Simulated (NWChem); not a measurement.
System: BNH5Cl; SMILES of its parts ClB.N

NWChem input:

```
start job
memory heap 200 mb stack 900 mb global 1100 mb
geometry units angstroms noautosym nocenter noautoz
  B     -0.810982    -0.402310     0.000034
  H     -1.440314    -0.587263     1.035012
  H     -1.440050    -0.587455    -1.035056
  Cl     0.122302     1.211685     0.000035
  N      0.377546    -1.525574     0.000382
  H      0.980570    -1.409024    -0.828714
  H      0.003024    -2.486557     0.001407
  H      0.981344    -1.407394     0.828686
end
basis spherical
  B library def2-tzvp
  H library def2-tzvp
  Cl library def2-tzvp
  N library def2-tzvp
end
dft
  xc b3lyp
  iterations 150
end
tddft
  cis
  ecut -98.0
  nroots 6
  notriplet
end
task tddft energy
```

NWChem printed, in part:

```
             Northwest Computational Chemistry Package (NWChem) 7.3.0
             --------------------------------------------------------

                             Geometry "geometry" -> ""
                             -------------------------

 Output coordinates in angstroms (scale by  1.889725989 to convert to a.u.)

  No.       Tag          Charge          X              Y              Z
 ---- ---------------- ---------- -------------- -------------- --------------
    1 B                    5.0000    -0.81098200    -0.40231000     0.00003400
    2 H                    1.0000    -1.44031400    -0.58726300     1.03501200
    3 H                    1.0000    -1.44005000    -0.58745500    -1.03505600
    4 Cl                  17.0000     0.12230200     1.21168500     0.00003500
    5 N                    7.0000     0.37754600    -1.52557400     0.00038200
    6 H                    1.0000     0.98057000    -1.40902400    -0.82871400
    7 H                    1.0000     0.00302400    -2.48655700     0.00140700
    8 H                    1.0000     0.98134400    -1.40739400     0.82868600

 Effective nuclear repulsion energy (a.u.)      98.2174969354

                                 NWChem DFT Module
                                 -----------------

 Summary of "ao basis" -> "ao basis" (spherical)
 ------------------------------------------------------------------------------
       Tag                 Description            Shells   Functions and Types
 ---------------- ------------------------------  ------  ---------------------
 B                         def2-tzvp                11       31   5s3p2d1f
 H                         def2-tzvp                 4        6   3s1p
 Cl                        def2-tzvp                13       37   5s5p2d1f
 N                         def2-tzvp                11       31   5s3p2d1f

            General Information
            -------------------
          SCF calculation type: DFT
          Wavefunction type:  closed shell.
          No. of atoms     :     8
          No. of electrons :    34
           Alpha electrons :    17
            Beta electrons :    17
          Charge           :     0
          Spin multiplicity:     1
          Use of symmetry is: off; symmetry adaption is: off
          Maximum number of iterations: 150
          AO basis - number of functions:   129
                     number of shells:    55
          Convergence on energy requested:  1.00D-06
          Convergence on density requested:  1.00D-05
          Convergence on gradient requested:  5.00D-04

              XC Information
              --------------
                         B3LYP Method XC Potential
                     Hartree-Fock (Exact) Exchange  0.200
                        Slater Exchange Functional  0.800 local
                    Becke 1988 Exchange Functional  0.720 non-local
              Lee-Yang-Parr Correlation Functional  0.810
                  VWN I RPA Correlation Functional  0.190 local

             Grid Information
             ----------------
          Grid used for XC integration:  medium
          Radial quadrature: Mura-Knowles
          Angular quadrature: Lebedev.
          Tag              B.-S. Rad. Rad. Pts. Rad. Cut. Ang. Pts.
          ---              ---------- --------- --------- ---------
          B                   0.85       49           9.0       434
          H                   0.35       45          10.0       434
          Cl                  1.00       88          11.0       590
          N                   0.65       49           8.0       434
          Grid pruning is: on
          Number of quadrature shells:   411
          Spatial weights used:  Erf1

      Superposition of Atomic Density Guess
      -------------------------------------

 Sum of atomic energies:        -540.82299927

      Non-variational initial energy
      ------------------------------

 Total energy =    -542.107095
 1-e energy   =    -938.306122
 2-e energy   =     297.981530
 HOMO         =      -0.346273
 LUMO         =       0.050440

[...]

                                NWChem TDDFT Module
                                -------------------

            General Information
            -------------------
           No. of orbitals :     258
            Alpha orbitals :     129
             Beta orbitals :     129
        Alpha frozen cores :       0
         Beta frozen cores :       0
     Alpha frozen virtuals :       0
      Beta frozen virtuals :       0
         Spin multiplicity :       1
    Number of AO functions :     129
        Use of symmetry is : off
      Symmetry adaption is : off
         Schwarz screening :  0.10D-07

              XC Information
              --------------
                  B3LYP Method XC Potential
              Hartree-Fock (Exact) Exchange   0.20
                 Slater Exchange Functional   0.80 local
             Becke 1988 Exchange Functional   0.72 non-local
       Lee-Yang-Parr Correlation Functional   0.81
           VWN I RPA Correlation Functional   0.19 local

             TDDFT Information
             -----------------
          Calculation type : Tamm-Dancoff TDDFT
         Wavefunction type : Restricted singlets
          No. of electrons :      34
           Alpha electrons :      17
            Beta electrons :      17
              No. of roots :       6
          Max subspacesize :    5200
            Max iterations :     100
               Target root :       1
           Target symmetry : none
             Energy Cutoff :-0.98D+02
      Symmetry restriction : off
                 Algorithm : Optimal
        Davidson threshold :  0.10D-03

    6 smallest eigenvalue differences (eV)
--------------------------------------------------------
  No. Spin  Occ  Vir  Irrep   E(Occ)    E(Vir)   E(Diff)
--------------------------------------------------------
    1    1    1   18 a      -101.465    -0.021  2760.427
    2    1    1   19 a      -101.465     0.042  2762.141
    3    1    1   20 a      -101.465     0.049  2762.344
    4    1    1   21 a      -101.465     0.079  2763.147
    5    1    1   22 a      -101.465     0.090  2763.468
    6    1    1   23 a      -101.465     0.118  2764.208
--------------------------------------------------------

  Entering Davidson iterations
  Restricted singlet excited states

  Iter   NTrls   NConv    DeltaV     DeltaE      Time
  ----  ------  ------  ---------  ---------  ---------
    1      6       0     0.49E-01   0.10+100       38.5
    2     12       0     0.51E-02   0.81E-02       38.5
    3     18       0     0.72E-03   0.36E-04       38.5
    4     24       6     0.80E-04   0.43E-06       38.6
  ----  ------  ------  ---------  ---------  ---------
  Convergence criterion met

  Ground state a        -542.936572850684 a.u.

  ----------------------------------------------------------------------------
  Root   1 singlet a            101.410211528 a.u.             2759.5134 eV
  ----------------------------------------------------------------------------
     Transition Moments    X -0.00221   Y  0.00068   Z -0.00000
     Dipole Oscillator Strength                    0.0003617956
     Electric Quadrupole                           0.0001805428
     Magnetic Dipole                               0.0002646483
     Total Oscillator Strength                     0.0008069867

     Occ.    1  a   ---  Virt.   18  a       -0.99560
     Occ.    1  a   ---  Virt.   19  a       -0.06096
  ----------------------------------------------------------------------------
  Root   2 singlet a            101.475764217 a.u.             2761.2972 eV
  ----------------------------------------------------------------------------
     Transition Moments    X  0.00041   Y  0.00050   Z  0.00000
     Dipole Oscillator Strength                    0.0000284078
     Electric Quadrupole                           0.0000214838
     Magnetic Dipole                               0.0000041840
     Total Oscillator Strength                     0.0000540756

     Occ.    1  a   ---  Virt.   18  a        0.05540
     Occ.    1  a   ---  Virt.   19  a       -0.97695
     Occ.    1  a   ---  Virt.   21  a       -0.13642
     Occ.    1  a   ---  Virt.   22  a        0.14272
  ----------------------------------------------------------------------------
  Root   3 singlet a            101.479154370 a.u.             2761.3895 eV
  ----------------------------------------------------------------------------
     Transition Moments    X  0.00001   Y  0.00002   Z  0.00186
     Dipole Oscillator Strength                    0.0002339331
     Electric Quadrupole                           0.0001002671
     Magnetic Dipole                               0.0001543164
     Total Oscillator Strength                     0.0004885167

     Occ.    1  a   ---  Virt.   20  a        0.99899
  ----------------------------------------------------------------------------
  Root   4 singlet a            101.482870745 a.u.             2761.4906 eV
  ----------------------------------------------------------------------------
     Transition Moments    X -0.00301   Y -0.00444   Z  0.00001
     Dipole Oscillator Strength                    0.0019453764
     Electric Quadrupole                           0.0009875070
     Magnetic Dipole                               0.0003148126
     Total Oscillator Strength                     0.0032476960

[...]
```

Level: B3LYP/def2-TZVP, restricted-window TDA. Structure relaxed at the PBE-D3(BJ)/def2-SVP level. The quadrupole and magnetic terms of the printed total strengths depend on the origin.
